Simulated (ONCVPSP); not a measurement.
## Logarithmic derivatives: erbium (Er), ONCV

```json
{
  "Element": "erbium (Er)",
  "Generator": "ONCVPSP 4.0.1",
  "Type": "optimised norm-conserving Vanderbilt (ONCV)",
  "Functional": "PBE",
  "Relativity": "scalar-relativistic",
  "Frozen core": "[Xe]",
  "Valence charge": "14",
  "Reference configuration": "4f12 6s1 (charge +1)",
  "Partial waves": "6s: rc 3.45 bohr, ncon 4, nbas 7, qcut 1.5 1/bohr, 2 projectors, debl 2.1 Ha; p scattering state at 0.31 Ha: rc 2.85 bohr, ncon 3, nbas 6, qcut 3 1/bohr, 1 projector; d scattering state at 0.25 Ha: rc 3.45 bohr, ncon 4, nbas 7, qcut 3 1/bohr, 1 projector; 4f: rc 0.80 bohr, ncon 4, nbas 9, qcut 20.7 1/bohr, 2 projectors, debl 0.8 Ha",
  "Local potential": "polynomial inside 0.60 bohr (lpopt 5, dvloc0 1 Ha)",
  "Core correction": "Teter function, fcfact 1.75, rcfact 1.35"
}
```

In the p channel the program set the typed energies aside and used 0.050 Ha. In the d channel the program set the typed energies aside and used -0.245 Ha.

The phase is arctan(r·R′/R) of the radial function R(r), unwrapped; energies in Ha, scanned from -2 to 5 Ha. A pole is an energy at which the radial function vanishes at the test radius. The pseudo phase is shifted by a multiple of π to meet the all-electron one at the reference energy, and phase errors are pseudo minus all-electron; the curves can meet again beyond the range given. Levels narrower than the energy grid can be missing from the lists of poles.

**Question.** For each channel, where are the poles, and over which energies does the pseudopotential scatter like the atom?

**Answer.**

| channel | radius (bohr) | reference energy (Ha) | poles, all-electron | poles, pseudo | unbroken range about the reference energy with phases within 0.05 rad | phase error 1 Ha above the reference energy (rad) |
| --- | --- | --- | --- | --- | --- | --- |
| s | 3.49 | -0.33 | 0.23, 2.76 | 0.22, 2.29, 3.10 | below 1.0 | -0.010 |
| p | 2.90 | 0.05 | -1.15, 1.60 | 0.89, 3.40 | -0.2 to 0.3 | -0.219 |
| d | 3.49 | -0.24 | -0.07, 1.63, 4.45 | -0.06, 2.44 | below 0.2 | +0.461 |
| f | 0.81 | -0.36 | 3.40 | 3.40 | the whole range | -0.000 |

Note: ghosts flagged at negative energy: s at -1011.2 eV, s at -175.2 eV, p at -670.6 eV, p at -80.3 eV, d at -88.1 eV (a further GHOST(-) flag falls on a real empty level of the atom); GHOST(+) flagged for s at 63.1 eV, d at 364.9 eV. A true bound ghost makes a file unfit for plane-wave use.

Phases in the d channel:

```
E (Ha)  all-electron  pseudo
 -1.98         1.390   1.391
 -1.80         1.378   1.379
 -1.62         1.363   1.364
 -1.44         1.344   1.346
 -1.26         1.320   1.321
 -1.08         1.286   1.288
 -0.90         1.234   1.237
 -0.72         1.141   1.145
 -0.54         0.912   0.921
 -0.36        -0.159  -0.147
 -0.18        -1.361  -1.359
  0.00        -1.655  -1.642
  0.18        -1.860  -1.814
  0.36        -2.228  -2.043
  0.54        -3.351  -2.578
  0.72        -4.197  -3.647
  0.90        -4.447  -4.200
  1.08        -4.558  -4.405
  1.26        -4.625  -4.507
  1.44        -4.672  -4.568
  1.62        -4.711  -4.610
  1.80        -4.747  -4.641
  1.98        -4.786  -4.665
  2.16        -4.834  -4.686
  2.34        -4.906  -4.703
  2.52        -5.047  -4.719
  2.70        -5.495  -4.734
  2.88        -6.923  -4.749
  3.06        -7.478  -4.764
  3.24        -7.636  -4.779
  3.42        -7.709  -4.796
  3.60        -7.753  -4.816
  3.78        -7.783  -4.839
  3.96        -7.806  -4.869
  4.14        -7.826  -4.910
  4.32        -7.843  -4.970
  4.50        -7.859  -5.072
  4.68        -7.874  -5.278
  4.86        -7.891  -5.818
```

Time and hardware: the ONCVPSP run behind this took 4.6 s (wall time) on one thread (processor not recorded). The command was `oncvpsp.x < Er.dat > Er.out`.
